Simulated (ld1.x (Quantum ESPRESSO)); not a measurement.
**PW91 PAW dataset for boron (B), non-relativistic all-electron reference.**

ld1.x (Quantum ESPRESSO) 7.5 was run on this input:

```
&input
   title='B', zed=5., rel=0, dft='PW91', iswitch=3,
   config='[He] 2s2 2p1 3d-2',
   nld=3, rlderiv=3.55, eminld=-3.0, emaxld=5.0, deld=0.02
 /
 &inputp
   pseudotype=3, lpaw=.true., tm=.true., lloc=-1, rcloc=2.30,
   nlcc=.true., new_core_ps=.true., rcore=1.70,
   which_augfun='GAUSS', rmatch_augfun=1.40,
   file_pseudopw='B.UPF', file_wfcaegen='ae.wfc', file_wfcncgen='nc.wfc', file_beta='beta', file_chi='chi', file_wfcusgen='us.wfc'
 /
6
2S  1  0   2.00   0.00  1.35  1.75  0.0
2S  1  0   0.00   2.20  1.35  1.75  0.0
2P  2  1   1.00   0.00  3.10  3.25  0.0
2P  2  1   0.00   0.05  3.10  3.25  0.0
3D  3  2  -2.00  -0.15  2.60  2.85  0.0
3D  3  2  -2.00   0.95  2.60  2.85  0.0
 &test
   configts(1)='2s2 2p1'
 /
```

Command:

```bash
ld1.x < B.in > B.out
```

Resulting log (shortened: banner, matrices, multipoles, cross overlaps and the repeated all-electron block are left out):

```
Program LD1 v.7.5
     --------------------------- All-electron run ----------------------------

     B

     atomic number is  5.00
     dft =PW91   lsd =0 sic =0 latt =0  beta=0.20 tr2=1.0E-14
     Exchange-correlation= PW91
                           (   1   4   2   2   0   0   0)
     mesh =1059 r(mesh) = 101.04461 a.u. xmin = -7.00 dx = 0.01250
     1 Ry =  13.60569312 eV

     n l     nl                  e(Ry)          e(Ha)          e(eV)
     1 0     1S 1( 2.00)       -13.2908        -6.6454      -180.8303
     2 0     2S 1( 2.00)        -0.6969        -0.3485        -9.4825
     2 1     2P 1( 1.00)        -0.2686        -0.1343        -3.6542

     final scf error:  1.7E-15 reached in  34 iterations

     Etot =     -49.240232 Ry,     -24.620116 Ha,    -669.947485 eV

     Ekin =      49.037726 Ry,      24.518863 Ha,     667.192258 eV
     Encl =    -113.761715 Ry,     -56.880857 Ha,   -1547.806983 eV
     Eh   =      23.131502 Ry,      11.565751 Ha,     314.720119 eV
     Exc  =      -7.647746 Ry,      -3.823873 Ha,    -104.052879 eV

     normalization and overlap integrals

     s(1S/1S) =  1.000000  <r> =   0.3294  <r2> =    0.1474  r(max) =   0.2103
     s(2S/2S) =  1.000000  <r> =   1.9503  <r2> =    4.5927  r(max) =   1.5152
     s(2P/2P) =  1.000000  <r> =   2.3056  <r2> =    6.9366  r(max) =   1.5731

     ------------------------ End of All-electron run ------------------------

     --------------------- Generating PAW atomic setup --------------------

      Generating local potential from pseudized AE potential:
      Matching radius rcloc =   2.3000

      Local pseudo, rcloc= 2.318 Estimated cut-off energy=     4.50 Ry

      Computing core charge for nlcc:

       r > 1.72 : true rho core
      Core charge pseudized with two Bessel functions
      Integrated core pseudo-charge :   0.02
      Wfc-us  2S rcutus= 1.760  Estimated cut-off energy=    14.81 Ry
      Wfc-us  2S rcutus= 1.760  Estimated cut-off energy=    25.80 Ry
      Wfc-us  2P rcutus= 3.289  Estimated cut-off energy=     7.41 Ry
      Wfc-us  2P rcutus= 3.289  Estimated cut-off energy=    12.23 Ry
      Wfc-us  3D rcutus= 2.831  Estimated cut-off energy=    12.61 Ry
      Wfc-us  3D rcutus= 2.831  Estimated cut-off energy=    13.86 Ry

     Required augmentation: GAUSS   radius:    1.400000
     Message from routine us2paw:
     GAUSS augmentation functions are ususally harder than BESSEL; use BESSEL instead unless you have discontinuity in local potential

     Estimated PAW energy =  -11.013842 Ryd

     ------------------- End of pseudopotential generation -------------------

     Computing logarithmic derivative in   3.56738
     Computing logarithmic derivative in   3.56738
     Computing the partial wave expansion
     R is outside the sphere for l=    0 j= 0.00
     R is outside the sphere for l=    0 j= 0.00
     R is outside the sphere for l=    1 j= 0.00
     R is outside the sphere for l=    1 j= 0.00
     R is outside the sphere for l=    2 j= 0.00
     R is outside the sphere for l=    2 j= 0.00

     ---------------------- Testing the pseudopotential ----------------------

     B

     atomic number is  5.00   valence charge is  3.00
     dft = SLA  PW   GGX  GGC   lsd =0 sic =0 latt =0  beta=0.20 tr2=1.0E-14
     mesh =1059 r(mesh) = 101.04461 xmin = -7.00 dx = 0.01250

     n l     nl             e AE (Ry)        e PS (Ry)    De AE-PS (Ry)
     1 0     2S   1( 2.00)       -0.69695       -0.69695        0.00000
     2 1     2P   1( 1.00)       -0.26858       -0.26858        0.00000

     eps = 8.0E-15  iter =  9

     Etot =     -49.240232 Ry,     -24.620116 Ha,    -669.947485 eV
     Etotps =   -11.013842 Ry,      -5.506921 Ha,    -149.850948 eV

     Ekin =       5.661587 Ry,       2.830794 Ha,      77.029816 eV
     Encl =     -13.027916 Ry,      -6.513958 Ha,    -177.253821 eV
     Ehrt =       4.000232 Ry,       2.000116 Ha,      54.425935 eV
     Ecxc =      -7.647746 Ry,      -3.823873 Ha,    -104.052879 eV
     (Ecc =      -0.003903 Ry,      -0.001951 Ha,      -0.053101 eV)

     ---------------------- End of pseudopotential test ----------------------
```

Generation and configuration tests took about 1.9 s on one core of a shared server CPU.
